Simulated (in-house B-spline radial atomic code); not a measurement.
Inner levels of astatine as electrons are removed. A shift is the extra binding of the orbital against the neutral atom ([Xe] 4f14 5d10 6s2 6p5). The density at the nucleus is averaged over the nuclear charge. Computed with an all-electron radial atomic-structure program (B-spline basis): Dirac-Hartree-Fock, average of the configuration, finite nuclei.

| ion | configuration | shift of 3d5/2 (eV) | shift of 3p3/2 (eV) | shift of 3d3/2 (eV) | radius of 3d5/2 (bohr) | radius of 3p3/2 (bohr) | radius of 3d3/2 (bohr) | Σ<r²> (bohr²) | change of density at nucleus (bohr⁻³) |
| --- | --- | --- | --- | --- | --- | --- | --- | --- | --- |
| At29+ | [Kr] 4d10 4f10 | 900.88 | 897.73 | 901.54 | 0.15435 | 0.17216 | 0.14936 | 5.1491 | -4703.39 |
| At30+ | [Kr] 4d10 4f9 | 967.41 | 964.18 | 968.1 | 0.15426 | 0.17208 | 0.14928 | 4.9102 | -4423.96 |
| At31+ | [Kr] 4d10 4f8 | 1035.39 | 1032.05 | 1036.13 | 0.15417 | 0.172 | 0.1492 | 4.6818 | -4130.88 |
| At32+ | [Kr] 4d10 4f7 | 1104.81 | 1101.33 | 1105.6 | 0.15407 | 0.17191 | 0.14911 | 4.4632 | -3823.56 |
| At33+ | [Kr] 4d10 4f6 | 1175.65 | 1172 | 1176.49 | 0.15396 | 0.17181 | 0.14902 | 4.2537 | -3502.44 |
| At34+ | [Kr] 4d10 4f5 | 1247.9 | 1244.04 | 1248.81 | 0.15384 | 0.17171 | 0.14891 | 4.0528 | -3167.47 |
| At35+ | [Kr] 4d10 4f4 | 1321.54 | 1317.44 | 1322.53 | 0.15371 | 0.1716 | 0.1488 | 3.8599 | -2818.5 |
| At36+ | [Kr] 4d10 4f3 | 1396.56 | 1392.19 | 1397.64 | 0.15358 | 0.17148 | 0.14869 | 3.6745 | -2455.53 |
| At37+ | [Kr] 4d10 4f2 | 1472.96 | 1468.28 | 1474.14 | 0.15344 | 0.17135 | 0.14857 | 3.4964 | -2078.78 |
| At38+ | [Kr] 4d10 4f1 | 1550.72 | 1545.68 | 1552.02 | 0.1533 | 0.17122 | 0.14844 | 3.3249 | -1688 |
| At39+ | [Kr] 4d10 | 1629.83 | 1624.4 | 1631.25 | 0.15314 | 0.17108 | 0.1483 | 3.1598 | -1283.24 |
| At40+ | [Kr] 4d9 | 1707.41 | 1701 | 1709.17 | 0.15316 | 0.1709 | 0.14832 | 2.983 | -728.27 |
| At41+ | [Kr] 4d8 | 1785.92 | 1778.47 | 1788.02 | 0.15298 | 0.17071 | 0.14815 | 2.8106 | -160.85 |
| At42+ | [Kr] 4d7 | 1865.35 | 1856.82 | 1867.81 | 0.15279 | 0.17051 | 0.14797 | 2.6423 | 419.22 |
| At43+ | [Kr] 4d6 | 1945.68 | 1936.03 | 1948.51 | 0.15259 | 0.17031 | 0.14779 | 2.478 | 1011.55 |
| At44+ | [Kr] 4d5 | 2026.93 | 2016.11 | 2030.14 | 0.15239 | 0.17011 | 0.1476 | 2.3177 | 1616.35 |
| At45+ | [Kr] 4d4 | 2109.08 | 2097.04 | 2112.68 | 0.15218 | 0.1699 | 0.14741 | 2.1612 | 2233.44 |

Timing: 18 timed runs behind this took 0.47 to 2.1 s of wall time each (median 0.8 s), on one thread (processor not recorded).
